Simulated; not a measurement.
`Oc1cccnc1` + H₂ → `c1ccncc1` + H₂O at 400 K and 1 bar (hydrogenolysis of a C–O bond).

Program: an electronic-structure code. Geometries: PBE0-D4/def2-TZVP. ΔE: electronic, gas phase. CCSD(T)/CBS is the MP2 limit (def2-TZVPP, def2-QZVPP) plus CCSD(T) − MP2 in def2-TZVPP, frozen cores. This one scheme is used for every species. Each species was taken in one conformer, which may not be the lowest.

| species | CCSD(T)/CBS energy (Eh) | H − E (kJ/mol) | S (J/(mol·K)) |
| --- | --- | --- | --- |
| `Oc1cccnc1` | -323.12945 | 273.1 | 342.0 |
| H₂ | -1.17544 | 38.0 | 139.0 |
| `c1ccncc1` | -247.95918 | 256.8 | 307.5 |
| H₂O | -76.37941 | 69.8 | 198.6 |

H − E and S are ideal-gas, rigid-rotor, harmonic terms from PBE0-D4/def2-TZVP, for one conformer and one mirror image of each species. For small species the MP2-based limit differs from directly extrapolated CCSD(T) by up to some mEh (0.8 for H₂); such offsets cancel only in part. 1 Eh = 2625.50 kJ/mol, R = 8.31446 J/(mol·K).

Question: By hand: ΔE, ΔH, ΔS and ΔG.

Answer: ΔE = (-247.95918) + (-76.37941) − (-323.12945) − (-1.17544) = -0.03370 Eh = -88.5 kJ/mol. Δ(H − E) = 256.8 + 69.8 − 273.1 − 38.0 = 15.5, so ΔH = -73.0 kJ/mol. ΔS = 307.5 + 198.6 − 342.0 − 139.0 = 25.1 J/(mol·K). ΔG = -73.0 − 400 × (25.1)/1000 = -83.0 kJ/mol.

Question: By hand: the equilibrium constant, and the temperature at which ΔG would vanish if ΔH and ΔS stayed fixed.

Answer: log₁₀ K = −ΔG/(RT ln 10) = 10.8. ΔH and −TΔS have one sign here, so there is no such temperature.

ΔH outweighs TΔS. A doubt of 5 kJ/mol in ΔE shifts log₁₀ K by 0.7 here. Other conformers and mirror images would add mixing entropy, several J/(mol·K) or more a flexible species. These are equilibria of isolated gas molecules and say nothing of rates. Largest T1 diagnostic: 0.012 (customary marks: 0.02 for closed shells, 0.045 for open ones).

Wall times of runs on species here (2 to 12 atoms): CCSD(T)/def2-QZVPP single point (2 runs), 0.15 to 1.4 s each on 2 threads; PBE0-D4/def2-TZVP relaxation (4 runs), 0.15 to 34 s each on 2 to 4 threads; MP2/def2-QZVPP single point (2 runs), 43 to 44 s each on 4 threads; CCSD(T)/def2-TZVPP single point (4 runs), 0.1 s to 5.4 min each on 2 to 4 threads. They ran on Arm Neoverse N1 or Intel Xeon (where recorded). Some hosts were shared with other jobs. The program was a development build.
